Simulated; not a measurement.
Question: All-electron calculation, scalar-relativistic Kohn-Sham, LB94 model potential, spin-polarised, spherical densities, finite nucleus; open shells are filled with parallel spins first (spin-orbit coupling, left out, can overturn this in heavy ions); Fermi nuclear charge, rms radius of each element as measured or else 0.836 A^(1/3) + 0.57 fm. Program: a radial shooting solver on a logarithmic mesh with Libxc functionals. Response by self-consistent Sternheimer equations with the Hartree and adiabatic LDA kernel, the relativistic mass of each level held fixed and spin-orbit coupling left out. For heavy and open-shell atoms this level of theory can miss by tens of per cent. Estimate the static dipole polarisabilities of Ra ([Rn] 7s2) and C+ ([He] 2s2 2p1) and the C6 coefficients of the three pairs.

Answer: alpha = 168.4 and 6.046 bohr^3; C6 = 2903 (Ra-Ra), 173.6 (Ra-C+), 14.07 (C+-C+) hartree bohr^6.

Timing: of two timed runs behind this, the shorter needed 0.21 s of wall time and the longer 1.9 s, on one thread (processor not recorded).
